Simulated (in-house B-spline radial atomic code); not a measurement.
## Binding energies in the radon ion Rn⁵⁺

NIST's tabulated ground configuration is [Xe] 4f14 5d10 6s2 6p1; each binding energy is the energy of the ion with one electron taken from that subshell, relaxed, less that of the parent. Computed with a B-spline radial code for spherical atoms: Dirac-Hartree-Fock, average of configuration, Fermi nucleus of rms radius 5.6915 fm. Energies include first-order Breit, QED and recoil terms.

```tsv
subshell	X-ray name	binding energy (eV)	-ε (eV)	relaxation (eV)
1s	K	98459.2	99137.6	96.6
3s	M1	4549.7	4597.0	31.1
3d3/2	M4	3081.3	3120.5	33.3
3d5/2	M5	2953.3	2989.6	32.3
4s	N1	1164.9	1181.3	12.7
4d3/2	N4	631.4	643.5	11.3
4d5/2	N5	602.1	613.3	10.9
4f5/2	N6	296.3	307.3	11.3
4f7/2	N7	289.5	300.1	11.0
5s	O1	281.3	285.3	3.3
5d3/2	O4	113.5	115.5	1.9
5d5/2	O5	109.1	110.8	1.8
6s	P1	77.03	77.54	0.36
6p	-	60.41	60.67	0.20
```

Relaxation = -ε minus the binding energy without Breit, QED and recoil terms.

Emission lines follow as differences of binding energies, with λ = 12398.42 eV·Å / E:

```tsv
line	holes	energy (eV)	wavelength (Å)
M5-N7	3d5/2 → 4f7/2	2663.8	4.6544
M4-N6	3d3/2 → 4f5/2	2785.0	4.4519
```

(1) What does it cost to remove both a 4d3/2 and a 6s electron?

(2) What does it cost to remove both a 3d5/2 and a 6p electron?

(3) What does it cost to remove two 1s electrons?

Answers

(1) 724.28 eV, which is 15.88 eV more than the two single binding energies together.

(2) 3028.1 eV, which is 14.38 eV more than the two single binding energies together.

(3) 198710 eV, which is 1792 eV more than the two single binding energies together.

Run times: 37 timed runs behind this needed 1.2 to 1.8 s of wall time each (median 1.4 s), on one thread (processor not recorded).
